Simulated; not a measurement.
Question: These are the eigenvalues of the occupied orbitals of an atom or ion with whole-number occupations (eV). Calculated with a radial shooting solver on a logarithmic mesh with Libxc functionals: non-relativistic Kohn-Sham, SCAN, spin-polarised, spherical densities, point nucleus; meta-GGA in the generalised Kohn-Sham scheme.

| orbital | eigenvalue |
|---|---|
| 1s up | -89506.59 |
| 1s down | -89506.57 |
| 2s up | -15348.24 |
| 2s down | -15348.23 |
| 2p up | -14812.32 |
| 2p down | -14812.30 |
| 3s up | -3794.547 |
| 3s down | -3794.528 |
| 3p up | -3533.972 |
| 3p down | -3533.943 |
| 3d up | -3048.704 |
| 3d down | -3048.673 |
| 4s up | -924.3308 |
| 4s down | -924.3052 |
| 4p up | -806.1796 |
| 4p down | -806.1455 |
| 4d up | -588.1458 |
| 4d down | -588.1038 |
| 4f up | -291.3042 |
| 4f down | -291.2555 |
| 5s up | -196.9695 |
| 5s down | -196.9107 |
| 5p up | -153.8866 |
| 5p down | -153.8286 |
| 5d up | -80.8037 |
| 5d down | -80.6849 |
| 6s up | -38.3716 |
| 6s down | -37.4050 |
| 6p up | -27.2728 |
| 6p down | -26.3458 |

Which element is it, and in what charge state? The configuration may be excited. Open shells, if any, are filled with parallel spins first.

Answer: Z = 87, francium, charge +2: Fr2+ in [Hg] 6p5. The list shows which subshells hold electrons but not how many an open one holds; the 1s level, -3289.3 hartree, gives Z - s = 81.1 by -(Z - s)^2/2, which with screening narrows Z to a few neighbours, and the depths of the outer levels then fix element, charge and occupations together.

Timing: the run behind this took 0.83 s on one thread of Intel Xeon Platinum 8259CL. The host was shared with other jobs, which can slow a run.
